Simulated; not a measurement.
Reaction (ligand exchange at the Al–C bond): `F[CH2][AlH][I]` + `CCO` → `CC[O][AlH][I]` + `CF`

Computed with an electronic-structure code on PBE0-D4/def2-TZVP structures; ΔE is electronic, products minus reactants. CBS: MP2 limit from def2 TZ/QZ plus the TZ coupled-cluster correction, frozen cores. This one scheme is used for every species. Functionals use def2-TZVPP. B3LYP here is the variant with VWN-RPA as its local correlation; programs differ in this. Elements past krypton have def2 core potentials. For I outer-core shells are correlated without core-valence functions, which leaves a few kJ/mol of doubt a bond. One conformer a species, not always the lowest.

```
       level  ΔE (kJ/mol)
     PBE0-D4       -159.7
    B3LYP-D4       -169.6
     ωB97M-V       -165.0
         PBE       -152.3
      r2SCAN       -166.7
        PBE0       -157.2
       B3LYP       -165.6
HF/CBS(def2)       -180.3
```

(1) What does CCSD(T)/CBS give? (An estimate is asked.)

Largest T1 diagnostic among the species: 0.010.

Results:

(1) Computed: -169.2 kJ/mol. The listed levels differ from it by 9.5, -0.4, 4.2, 16.9, 2.5, 12.0, 3.6, -11.1 kJ/mol.

The D4 term adds −4.1 kJ/mol with B3LYP and −2.5 kJ/mol with PBE0; it sums over pairs of atoms, weighted by their polarisabilities, and B3LYP, whose exchange is more repulsive, gets the larger term. From PBE to PBE0 (25 % exact exchange), in def2-TZVPP and without D4, ΔE moves by −4.9 kJ/mol.

CCSD(T)/CBS has its own doubt, a few kJ/mol and more with outer-core shells, so smaller differences from it don't rank the levels.

Wall times of runs on species here (5 to 11 atoms): PBE0-D4/def2-TZVPP single point (4 runs), 0.55 to 4.5 s each on 2 to 4 threads; B97M-V/def2-TZVPP single point (3 runs), 2.6 to 10 s each on 2 threads; PBE0-D4/def2-TZVP relaxation (4 runs), 4.2 to 98 s each on 2 to 4 threads; CCSD(T)/def2-TZVPP single point (4 runs), 1.5 s to 7.2 min each on 2 to 4 threads. They ran on Arm Neoverse V1 or Arm Neoverse V2 (where recorded). Some hosts were shared with other jobs. The program was a development build.
